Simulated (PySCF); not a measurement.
Excitations are Tamm–Dancoff values on a coarser integration grid. The basis has no diffuse functions, so Rydberg states are missing or too high.

Cartesian coordinates (Å):
```xyz
11

O      2.5131    -0.2452    -2.0371
Si     1.7709    -0.1223    -0.7157
O      2.2193     0.8102     0.5478
Si    -0.2544    -1.1189    -0.1154
Si    -1.9053     0.5475    -0.0502
H      3.0335     1.3208     0.4564
H     -0.5540    -2.1599    -1.1227
H     -0.0801    -1.7387     1.2198
H     -1.5474     1.5397     0.9888
H     -1.9728     1.2180    -1.3690
H     -3.2228    -0.0512     0.2673
```
Charge 0, spin multiplicity 1.

### Question
What is the computed T1 excitation (TDA), LUMO, HOMO, S1 oscillator strength and HOMO–LUMO gap (PBE-D3(BJ)/def2-TZVP // B3LYP-D3(BJ)/def2-TZVP (PySCF))?

### Answer

| Quantity | Value |
|---|---|
| T1 excitation (TDA) | 3.83 eV |
| LUMO | -2.43 eV |
| HOMO | -6.49 eV |
| S1 oscillator strength | 0.014 |
| HOMO–LUMO gap | 4.07 eV |
